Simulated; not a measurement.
Reaction (formal exchange of groups at the Al–N bond): `[NH2][AlH][N]([SiH3])[SiH3]` + CH₄ → `[CH3][AlH][N]([SiH3])[SiH3]` + NH₃

Computed with an electronic-structure code on PBE0-D4/def2-TZVP structures; ΔE is electronic, products minus reactants. CBS: MP2 limit from def2 TZ/QZ plus the TZ coupled-cluster correction, frozen cores. This one scheme is used for every species. Each species was taken in one conformer, which may not be the lowest.

```tsv
level	ΔE (kJ/mol)
MP2/CBS(def2)	100.0
CCSD/CBS(def2)	98.9
```

Task: What does CCSD(T)/CBS give? (Best estimate.)

Result: the program gave: +97.8 kJ/mol. The listed levels differ from it by 2.2, 1.1 kJ/mol.

Largest T1 diagnostic among the species: 0.012.

In def2-TZVPP, CCSD(T) changes the Hartree–Fock value by −8.7 kJ/mol (the triples alone add −1.1 kJ/mol) and MP2 changes it by −6.6 kJ/mol.

CCSD(T)/CBS has its own doubt, a few kJ/mol and more with outer-core shells, so smaller differences from it don't rank the levels.

Wall-clock times of runs on species here: PBE0-D4/def2-TZVP relaxation (4 runs), 0.85 to 82 s each. They ran on 2 to 4 threads of AMD EPYC 7R13 or Arm Neoverse V1 (where recorded), plus one NVIDIA H100 GPU for one of the runs. Some shared hosts and GPUs; development build.
